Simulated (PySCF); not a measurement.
C7H6N2.
Numbering: `[CH2:1]=[N:2][C@@H:3]1[CH:4]=[CH:5][C:6]([C:7]#[N:8])=[CH:9]1`

NICS is the negative of the GIAO shielding at a point without a nucleus: at the ring centre (0) and 1 Å above and below it (1); zz is the component along the ring normal. Level: GIAO PBE0/pcSseg-1 (PySCF, non-relativistic, gas phase) on the GFN2-xTB geometry, one conformer.

Ring bond lengths (Å), with Mayer bond orders in brackets: C3–C4 1.506 (1.03), C4–C5 1.335 (1.78), C5–C6 1.462 (1.05), C6–C9 1.348 (1.66), C9–C3 1.503 (1.01).

**Question.** What do the NICS probes read (ppm)?

**Answer.** 
```
          ring                                                    type  NICS(0)  NICS(1), two faces  NICS(1)zz, two faces  rms pucker (Å)  centre to ring atoms, mean (Å)
C3–C4–C5–C6–C9  5-membered carbocycle; formal bonds 2 double, 3 single     -2.7         -4.8 / -4.5           -7.7 / -6.5            0.01                            1.22
```

**Question.** What can be read from them?

**Answer.** 
- C3–C4–C5–C6–C9: mean NICS(1)zz -7.1 ppm, shielded. C3 has four or more neighbours; no verdict on aromaticity is drawn.

**Question.** What is the mean of the two in-plane components of NICS at the second NICS(1) probe listed for ring C3–C4–C5–C6–C9, 1 Å off the ring?

**Answer.** The isotropic value is a third of the trace: (3 × -4.5 − (-6.5))/2 = -3.5 ppm.

**Question.** List the ring angles and the Hirshfeld charges of the ring atoms.

**Answer.** 
- C3–C4–C5–C6–C9: C3 102.6° (+0.015 e), C4 109.8° (-0.048 e), C5 109.0° (-0.040 e), C6 109.5° (+0.004 e), C9 109.0° (-0.013 e); sum 539.9° against 540° for a flat convex ring.

**Question.** How shielded are the nuclei of the rings and their hydrogens (means over atoms taken as equivalent)?

**Answer.** 
```tsv
atoms	environment	σ isotropic (ppm)	principal values of the symmetric part, first atom (ppm)
C3	sp3 carbon bound to nitrogen	102.8	89.5, 99.4, 119.5
C4	alkene CH carbon	40.2	-64.3, 27.3, 157.6
C5	alkene CH carbon	43.3	-62.2, 54.0, 138.1
C6	fully substituted alkene carbon	66.0	-30.0, 83.3, 144.7
C9	alkene CH carbon	26.0	-86.4, 19.2, 145.3
H on C3	methine hydrogen	25.95	22.9, 24.4, 30.6
H on C4	vinylic hydrogen	24.80	22.8, 25.6, 26.0
H on C5	vinylic hydrogen	24.93	23.6, 24.0, 27.3
H on C9	vinylic hydrogen	24.18	21.5, 24.2, 26.9
```

Shape of the structure used: `[CH2:1]=[N:2][C@@H:3]1[CH:4]=[CH:5][C:6]([C:7]#[N:8])=[CH:9]1`: C1–N2–C3–C4 10°.

Cost: the PBE0/pcSseg-1 NMR shielding run behind this (15 atoms in its input) needed 22 s (wall time) on one thread (processor not recorded).
